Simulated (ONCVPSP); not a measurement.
# Building the ONCV potential for platinum (Pt) (PBEsol, scalar-relativistic).

ONCVPSP 4.0.1 was run on this input:

```
# ATOM AND REFERENCE CONFIGURATION
# atsym  z   nc   nv     iexc    psfile
  Pt 78.00   12    1  -116133      upf
#
#   n    l    f
    1    0    2.00
    2    0    2.00
    2    1    6.00
    3    0    2.00
    3    1    6.00
    3    2   10.00
    4    0    2.00
    4    1    6.00
    4    2   10.00
    4    3   14.00
    5    0    2.00
    5    1    6.00
    5    2    8.00
#
# PSEUDOPOTENTIAL AND OPTIMIZATION
# lmax
    2
#
#   l,   rc,      ep,       ncon, nbas, qcut
    0    1.80    0.04    4    6    3.50
    1    1.75    0.21    3    6    5.70
    2    1.95    0.00    3    8    8.00
#
# LOCAL POTENTIAL
# lloc, lpopt,  rc(5),   dvloc0
    4    1    1.45    4.00
#
# VANDERBILT-KLEINMAN-BYLANDER PROJECTORs
# l, nproj, debl
    0    3    1.40
    1    2    0.60
    2    2    3.10
#
# MODEL CORE CHARGE
# icmod, fcfact, rcfact
    2    0.20    1.10
#
# LOG DERIVATIVE ANALYSIS
# epsh1, epsh2, depsh
   -2.00    5.00    0.02
#
# OUTPUT GRID
# rlmax, drl
    6.00    0.01
#
# TEST CONFIGURATIONS
# ncnf
    4
# nvcnf
#   n    l    f
    2
    5    2    9.00
    6    0    1.00
#
    1
    5    2    9.00
#
    1
    5    2    7.00
#
    3
    5    2    8.00
    6    0    1.00
    6    1    1.00
#
```

Command:

```bash
oncvpsp.x < Pt.dat > Pt.out
```

Resulting log (shortened: citation, most of the input echo, consistency checks and plot data are left out):

```
[... start of the log left out ...]

Reference configufation results
  iterations    23
  all-electron total energy (Ha)   -1.84072906D+04

Begin loop to  construct optimized pseudo wave functions
and semi-local pseudopoentials for all angular momenta

WARNING wellstate: moderately localized bound state found for n= 6 l=  0
WARNING scattering state with energy  0.05000000
WARNING will be used for the first projector

   Wellstate for l =  0  n =  7
     eigenvalue =   0.0500
     asymptotic potential =   0.5500
     half-point radius =  3.9990

   Wellstate for l =  0  n =  8
     eigenvalue =   1.4500
     asymptotic potential =   1.9500
     half-point radius =  3.8725

   Wellstate for l =  0  n =  9
     eigenvalue =   2.8500
     asymptotic potential =   3.3500
     half-point radius =  4.0540

Calculating optimized projector #   1

 for l=   0

    Fraction of norm inside rc  0.090677
    Optimizing pswf for qcut=   3.50 a_B^-1,  ecut=   6.11 Ha
    Residual kinetic energy error=  5.32D-03 Ha
 ERROR pspot:  first pseudo wave function has node,          program will stop
 ERROR pspot: try changing psp parameters for this l
```

The run stopped because the optimised pseudo-wave of the first projector has a node, so the radial equation cannot be inverted for a potential.

The run took about 0.5 s on one core of a shared server CPU.
